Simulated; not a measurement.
Reactions of `CCOB(O)O`.

Isolated molecules relaxed with PBE0-D4/def2-TZVP; ΔE leaves out vibrations. CCSD(T)/CBS adds triple-zeta CCSD(T) − MP2 to the extrapolated MP2 energy (def2 sets, frozen cores). This one scheme is used for every species, atoms too. No spin–orbit coupling; open shells (•) take unrestricted orbitals. Spin–orbit coupling would lower the free atoms: a little for B, C, O. Elements past krypton have def2 core potentials. Bonds to Te are less sure, by a few kJ/mol each and by 10 to 20 or more in all where they break to atoms, as the def2 sets lack core-valence functions. Each species was taken in one conformer, which may not be the lowest.

(1) Order these by ΔE at CCSD(T)/CBS, lowest first. (Best estimate.)
A. `CCOB(O)O` + `C[SiH2]O` → `C[SiH2]OB(O)O` + `CCO`
B. `CCOB(O)O` → `OBO` + `CC=O`
C. `CCOB(O)O` + H₂ → `COB(O)O` + CH₄
D. `CCOB(O)O` + `C=CCO` → `OCB(O)O` + `C=COCC`
E. `CCOB(O)O` → B• + 2 C• + 7 H• + 3 O•
F. `CCOB(O)O` + `CCOCN` → `NB(O)O` + `CCOCOCC`
G. `CCOB(O)O` → `COB(O)OC`
H. `CCOB(O)O` + H₂Te → `OB(O)[TeH]` + `CCO`

Largest T1 diagnostic: 0.014, for `CC=O`.

Results:

(1) C (-55.0 kJ/mol), A (-4.0 kJ/mol), F (+37.1 kJ/mol), G (+69.1 kJ/mol), H (+92.9 kJ/mol), D (+133.7 kJ/mol), B (+207.2 kJ/mol), E (+5493.8 kJ/mol).

Wall times of runs on species here: PBE0-D4/def2-TZVP vibrational analysis (12 runs), 0.15 s to 2.7 min each. They ran on 2 to 4 threads of various Arm Neoverse and Intel Xeon processors (where recorded). Some shared hosts; development build.
